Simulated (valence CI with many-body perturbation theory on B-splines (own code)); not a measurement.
**Rn XXXVI: calculated level list**

Level of theory: relativistic CI+MBPT: five valence electrons over a frozen Dirac-Fock core [Kr] 4d10, a basis of 7 s, 7 p, 7 d, 7 f, 4 g, 2 h functions for each j, with the one-electron correlation potential Σ1 (screened to all orders), the two-electron term Σ2, the three-electron term Σ3, Breit, model QED; selected single and double excitations, second order for the rest, scaled by the run's own slope (own B-spline code, finite nucleus).

The last digits are not significant, and no measured levels were compared; by estimate large intervals hold to a few tenths of a per cent, small ones and those within an open d or f shell to about a per cent. Core correlation moves these levels by up to 7200 cm⁻¹, and in measured spectra 5 to 20 % of such shifts remained as error; rates that hang on mixing are uncertain with them. Among the levels kept, up to 670 cm⁻¹ of a level comes from second order outside the variational space, and about a tenth of that is noise between levels of different J, which matters for small intervals. Only levels of the ground parity were solved; by the run's estimate the other parity begins above the list, which can be wrong where configurations are misplaced.

Levels 1 to 45 of 50, with energies above the lowest level, (4f5/2^5) J=5/2. "Leading %" is the weight of the configuration and term that name the level; weights of strongly mixed levels are sums over their largest components and can fall short. In the jj column 3d3/2^4 stands for four electrons in 3d with j = 3/2.

| No. | Configuration | Term | J | E (cm⁻¹) | Leading % | Second component | Leading jj |
| --- | --- | --- | --- | --- | --- | --- | --- |
| 1 | 4f5 | 4G° | 5/2 | 0.0 | 36 | 33 % 4f5 6H° | 4f5/2^5 (84 %) |
| 2 | 4f5 | 6H° | 7/2 | 45258 | 59 | 29 % 4f5 4G° | 4f5/2^4 4f7/2 (86 %) |
| 3 | 4f5 | 6H° | 5/2 | 57143 | 29 | 20 % 4f5 6F° | 4f5/2^4 4f7/2 (78 %) |
| 4 | 4f5 | 6F° | 3/2 | 61944 | 45 | 31 % 4f5 4F° | 4f5/2^4 4f7/2 (90 %) |
| 5 | 4f5 | 6F° | 1/2 | 69216 | 59 | 28 % 4f5 4D° | 4f5/2^4 4f7/2 (77 %) |
| 6 | 4f5 | 6H° | 9/2 | 72742 | 60 | 12 % 4f5 4G° | 4f5/2^4 4f7/2 (56 %) |
| 7 | 4f5 | 2L° | 15/2 | 84411 | 23 | 21 % 4f5 4M° | 4f5/2^4 4f7/2 (93 %) |
| 8 | 4f5 | 6H° | 11/2 | 86835 | 40 | 22 % 4f5 4I° | 4f5/2^4 4f7/2 (64 %) |
| 9 | 4f5 | 6F° | 7/2 | 89485 | 42 | 20 % 4f5 4F° | 4f5/2^4 4f7/2 (52 %) |
| 10 | 4f5 | 4I° | 13/2 | 93476 | 26 | 22 % 4f5 6H° | 4f5/2^4 4f7/2 (71 %) |
| 11 | 4f5 | 6F° | 9/2 | 107810 | 32 | 16 % 4f5 4G° | 4f5/2^4 4f7/2 (57 %) |
| 12 | 4f5 | 6F° | 5/2 | 118690 | 48 | 13 % 4f5 2F° | 4f5/2^3 4f7/2^2 (68 %) |
| 13 | 4f5 | 4G° | 11/2 | 124330 | 26 | 21 % 4f5 6F° | 4f5/2^4 4f7/2 (47 %) |
| 14 | 4f5 | 4I° | 9/2 | 128690 | 39 | 18 % 4f5 2H° | 4f5/2^3 4f7/2^2 (74 %) |
| 15 | 4f5 | 4P° | 5/2 | 130140 | 21 | 17 % 4f5 6P° | 4f5/2^3 4f7/2^2 (62 %) |
| 16 | 4f5 | 4M° | 15/2 | 130470 | 32 | 31 % 4f5 6H° | 4f5/2^3 4f7/2^2 (87 %) |
| 17 | 4f5 | 4F° | 3/2 | 132390 | 55 | 32 % 4f5 6F° | 4f5/2^3 4f7/2^2 (86 %) |
| 18 | 4f5 | 4K° | 11/2 | 135010 | 36 | 19 % 4f5 6H° | 4f5/2^3 4f7/2^2 (63 %) |
| 19 | 4f5 | 4L° | 13/2 | 135580 | 39 | 39 % 4f5 6H° | 4f5/2^3 4f7/2^2 (66 %) |
| 20 | 4f5 | 2P° | 1/2 | 144250 | 63 | 27 % 4f5 6F° | 4f5/2^3 4f7/2^2 (74 %) |
| 21 | 4f5 | 6P° | 3/2 | 145120 | 39 | 33 % 4f5 4P° | 4f5/2^4 4f7/2 (54 %) |
| 22 | 4f5 | 4M° | 17/2 | 147200 | 57 | 19 % 4f5 4L° | 4f5/2^3 4f7/2^2 (98 %) |
| 23 | 4f5 | 4H° | 7/2 | 148240 | 31 | 26 % 4f5 4G° | 4f5/2^3 4f7/2^2 (74 %) |
| 24 | 4f5 | 2G° | 7/2 | 155260 | 32 | 28 % 4f5 4G° | 4f5/2^3 4f7/2^2 (60 %) |
| 25 | 4f5 | 4I° | 9/2 | 163340 | 27 | 22 % 4f5 6F° | 4f5/2^3 4f7/2^2 (55 %) |
| 26 | 4f5 | 4L° | 15/2 | 163590 | 52 | 24 % 4f5 4K° | 4f5/2^3 4f7/2^2 (90 %) |
| 27 | 4f5 | 4G° | 9/2 | 163650 | 30 | 25 % 4f5 4H° | 4f5/2^3 4f7/2^2 (78 %) |
| 28 | 4f5 | 4M° | 19/2 | 166010 | 43 | 27 % 4f5 2N° | 4f5/2^3 4f7/2^2 (86 %) |
| 29 | 4f5 | 4H° | 11/2 | 169420 | 27 | 21 % 4f5 4I° | 4f5/2^3 4f7/2^2 (76 %) |
| 30 | 4f5 | 2N° | 21/2 | 170790 | 44 | 33 % 4f5 4M° | 4f5/2^3 4f7/2^2 (92 %) |
| 31 | 4f5 | 4G° | 5/2 | 171890 | 22 | 21 % 4f5 2D° | 4f5/2^3 4f7/2^2 (44 %) |
| 32 | 4f5 | 4K° | 13/2 | 173050 | 56 | 28 % 4f5 2K° | 4f5/2^3 4f7/2^2 (87 %) |
| 33 | 4f5 | 2M° | 17/2 | 173910 | 44 | 28 % 4f5 2L° | 4f5/2^3 4f7/2^2 (94 %) |
| 34 | 4f5 | 4F° | 5/2 | 177430 | 48 | 21 % 4f5 4G° | 4f5/2^3 4f7/2^2 (70 %) |
| 35 | 4f5 | 4I° | 13/2 | 177770 | 34 | 24 % 4f5 2K° | 4f5/2^3 4f7/2^2 (89 %) |
| 36 | 4f5 | 4P° | 3/2 | 178230 | 29 | 20 % 4f5 2D° | 4f5/2^3 4f7/2^2 (54 %) |
| 37 | 4f5 | 4D° | 7/2 | 179820 | 33 | 30 % 4f5 6P° | 4f5/2^3 4f7/2^2 (66 %) |
| 38 | 4f5 | 4F° | 9/2 | 186000 | 26 | 18 % 4f5 2G° | 4f5/2^3 4f7/2^2 (75 %) |
| 39 | 4f5 | 2K° | 15/2 | 188360 | 28 | 27 % 4f5 6H° | 4f5/2^3 4f7/2^2 (48 %) |
| 40 | 4f5 | 2I° | 11/2 | 188450 | 26 | 21 % 4f5 4K° | 4f5/2^3 4f7/2^2 (42 %) |
| 41 | 4f5 | 4G° | 5/2 | 192410 | 33 | 31 % 4f5 6P° | 4f5/2^3 4f7/2^2 (76 %) |
| 42 | 4f5 | 4I° | 11/2 | 196600 | 38 | 18 % 4f5 2H° | 4f5/2^2 4f7/2^3 (58 %) |
| 43 | 4f5 | 4G° | 7/2 | 196660 | 42 | 17 % 4f5 4H° | 4f5/2^3 4f7/2^2 (68 %) |
| 44 | 4f5 | 6H° | 13/2 | 200080 | 30 | 25 % 4f5 4L° | 4f5/2^2 4f7/2^3 (61 %) |
| 45 | 4f5 | 2D° | 3/2 | 201140 | 22 | 22 % 4f5 2P° | 4f5/2^3 4f7/2^2 (84 %) |

Where two levels of one J and parity lie close, their mixing, g and order are uncertain.

The ionisation energy to 4f4 5I_4 of the next ion comes out as 1441.4 eV (NIST: 1460 ± 70 eV (theoretical)). All 50 levels together are meant to be complete up to 209930 cm⁻¹.

The run behind this took 11 min (wall time) on one thread of Intel Xeon at 2.3 GHz. The host was shared with other jobs.
